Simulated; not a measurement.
Task: These are the eigenvalues of the occupied orbitals of an atom or ion with whole-number occupations (hartree). Method: scalar-relativistic Kohn-Sham, BLYP, spin-polarised, spherical densities, finite nucleus; Fermi nuclear charge, rms radius of each element as measured or else 0.836 A^(1/3) + 0.57 fm; computed with a radial shooting solver on a logarithmic mesh with Libxc functionals.

1s up: -5703.240
1s down: -5703.222
2s up: -1157.804
2s down: -1157.794
2p up: -928.0066
2p down: -927.9926
3s up: -339.7956
3s down: -339.7843
3p up: -277.4703
3p down: -277.4583
3d up: -232.8484
3d down: -232.8368
4s up: -127.2109
4s down: -127.1909
4p up: -106.6451
4p down: -106.6226
4d up: -89.45582
4d down: -89.43027
4f up: -72.69404
4f down: -72.66908
5s up: -63.12057
5s down: -62.99223
5p up: -55.29798

Which element is it, and in what charge state? The configuration may be excited. Open shells, if any, are filled with parallel spins first.

Result: Z = 103, lawrencium, charge +40: Lr40+ in [Kr] 4d10 4f14 5s2 5p1. The list shows which subshells hold electrons but not how many an open one holds; the 1s level, -5703.2 hartree, gives Z - s = 106.8 by -(Z - s)^2/2, which with screening and relativity narrows Z to a few neighbours, and the depths of the outer levels then fix element, charge and occupations together.

Cost: the run behind this took 0.23 s on one thread (processor not recorded).
